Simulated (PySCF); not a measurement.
**Ionisation energy of Am⁹⁰⁺ by level of theory**

Am⁹⁰⁺ [He] 2s2 2p1 [2p1/2^1, M_J = 1/2] → Am⁹¹⁺ [He] 2s2, as a difference of total energies. All numbers are calculated (PySCF 2.14, the two-component X2C-1e Hamiltonian, in an even-tempered Gaussian basis (16 s from 94 bohr⁻², ratio 2.4; 14 p from 120 bohr⁻², ratio 2.4; 5 d from 390 bohr⁻², ratio 2.6; 4 f from 580 bohr⁻², ratio 2.6)). Correlated levels: nothing frozen; the 26 highest virtual spinors dropped. "Screened" scales the spin-orbit matrix elements by Boettger's factors to mimic the two-electron term; Breit and QED terms are absent.

| method | ionisation energy (eV) |
| --- | --- |
| GHF (spin-free) | 30738.0 |
| GMP2 (spin-free) | 30738.3 |
| GHF (screened spin-orbit) | 34334.4 |
| GMP2 (screened spin-orbit) | 34331.2 |

How much does correlation contribute at GMP2 (screened spin-orbit)?

34331.2 − (34334.4) = -3.2 eV, measured against GHF (screened spin-orbit).

For this ion Breit and QED terms and the two-electron picture change, all absent here, outweigh the correlation shift from GHF to GMP2.

The spin-free rows lack the spin-orbit shift.

For comparison: 34300 ± 300 eV (theoretical estimate listed by NIST; NIST Atomic Spectra Database, ionization energies).
